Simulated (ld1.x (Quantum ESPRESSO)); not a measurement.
# Wu–Cohen TM dataset for Er (Z = 68), scalar-relativistic all-electron reference.

ld1.x (Quantum ESPRESSO) 7.5 input, shortened:

```
&input
   title='Er', zed=68., rel=1, dft='WC', iswitch=3,
   config='[Xe] 4f12 5d0 6s2 6p0'
 /
 &inputp
   pseudotype=2, tm=.true., lloc=2,
   nlcc=.false.
 /
4
5S  1  0   2.00   0.00  1.50  1.50  0.0
5P  2  1   6.00   0.00  2.15  2.15  0.0
4F  4  3  12.00   0.00  0.75  0.75  0.0
5D  3  2   0.00   0.00  3.40  3.40  0.0
 &test
   configts(1)='4f12 5s2 5p6 5d0 6s2 6p0'
 /
```

Occupied shells without a wave of their own: 6s. They enter only through the test configuration that unscreens the potential.

**Question.** Does the generator finish with these settings?

**Answer.** No. ld1.x (Quantum ESPRESSO) 7.5 stopped with "run_pseudo: Errors in PS-KS equation": the pseudo-atom solver did not find the valence states with the expected number of nodes, which is the usual sign of a ghost state. Before that it printed "Warning: n=2, l=0 expected 1 nodes, found 2".

Cost: the calculation behind this lasted 0.97 s of wall time on one thread (processor not recorded).
